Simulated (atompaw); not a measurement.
Ac (Z = 89): variants of one PAW (atompaw) potential

Base potential:

actinium, PAW, made with atompaw 4.2.0.5 (PBE, scalar-relativistic). Core [Xe] 4f14 5d10 6s2, reference 5f0 6p6 6d1 7s1.5 7p0 (charge +0.5). Waves: 7s (bound): rc 3.00 bohr; 7s channel at 4.8 Ry: rc 3.00 bohr; 6p (bound): rc 3.00 bohr; 7p (bound, empty): rc 2.65 bohr; 6d (bound): rc 3.00 bohr; 6d channel at 0.6 Ry: rc 3.00 bohr; 5f (bound, empty): rc 3.00 bohr; 5f channel at 3.8 Ry: rc 3.00 bohr. Local part: vpsmatchnc scheme with l = 4 at 1 Ry, radius 2.40 bohr. Core correction: smooth core density matched at 2.80 bohr. Augmentation charge: sinc compensation charge, radius 2.55 bohr; PAW radius 3.00 bohr; waves and projectors: custom rrkj gramschmidtortho.

Cutoffs, loose and tight: the cutoffs (Ry, on a coarse ladder) from which the occupation-weighted sum of valence levels, in a spherical-Bessel basis at the reference potential, stays within 10 and 1 mRy of its value at 400 Ry. They see the waves, projectors and local potential, not the compensation charge or the core. A dash means not determined.

A true bound ghost makes a file unfit for plane-wave use even where its test errors are small: the radial tests pick states by their node count and pass the ghost by.

| change | outcome | cutoff, loose | cutoff, tight | bound ghosts |
| --- | --- | --- | --- | --- |
| base | generated | 10 Ry | 15 Ry | s, p |
| reference 5f0 6p6 6d1 7s0 7p0 | failed: atompaw: The overlap operator has at least one negative eigenvalue! | – | – | – |
| augmentation sinc compensation charge, radius 2.36 bohr; PAW radius 3.00 bohr; waves and projectors: custom rrkj gramschmidtortho | generated | 10 Ry | 15 Ry | s, p |
| core [Rn], valence charge 3; reference 5f0 6d1 7s1 7p0; waves now 7s (bound): rc 3.00 bohr; 7s channel at 0.3 Ry: rc 3.00 bohr; 7p (bound): rc 3.00 bohr; 7p channel at 4.6 Ry: rc 3.00 bohr; 6d (bound): rc 3.00 bohr; 6d channel at 0.3 Ry: rc 3.00 bohr; 5f (bound): rc 2.20 bohr; 5f channel at 0.8 Ry: rc 3.00 bohr; local potential vpsmatchnc scheme with l = 4 at 1 Ry, radius 2.20 bohr; core correction smooth core density matched at 2.60 bohr; augmentation sinc compensation charge, radius 2.85 bohr; PAW radius 3.00 bohr; waves and projectors: custom rrkj gramschmidtortho | failed: atompaw: The overlap operator has at least one negative eigenvalue! | – | – | – |
| local potential vpsmatchnc scheme with l = 4 at 1 Ry, radius 2.62 bohr | generated | 10 Ry | 15 Ry | s, p |
| augmentation besselshape compensation charge, radius 2.55 bohr; PAW radius 3.00 bohr; waves and projectors: custom rrkj gramschmidtortho | generated | 10 Ry | 15 Ry | s, p |
| wave 7s channel at 4.8 Ry: rc 3.00 bohr becomes 7s channel at 6.51 Ry: rc 3.00 bohr | failed: atompaw: The overlap operator has at least one negative eigenvalue! | – | – | – |
| wave 6d (bound): rc 3.00 bohr becomes 6d (bound): rc 2.60 bohr | generated | 10 Ry | 15 Ry | s, p |

Task: What comes out with this change to the base: local potential troulliermartins scheme with l = 4 at 1 Ry, radius 2.40 bohr?

Result: outcome: generated; cutoff, loose: 10 Ry; cutoff, tight: 15 Ry; bound ghosts: s.

Task: What comes out with this change to the base: augmentation sinc compensation charge, radius 2.55 bohr; PAW radius 3.00 bohr; waves and projectors: custom polynom2 7 10 vanderbiltortho?

Result: outcome: generated; cutoff, loose: 18 Ry; cutoff, tight: 40 Ry; bound ghosts: s, p.

Time and hardware: 10 timed runs behind this (3 unconverged or failed) lasted 6.8 to 10 s of wall time each (median 10 s), on one thread (processor not recorded).
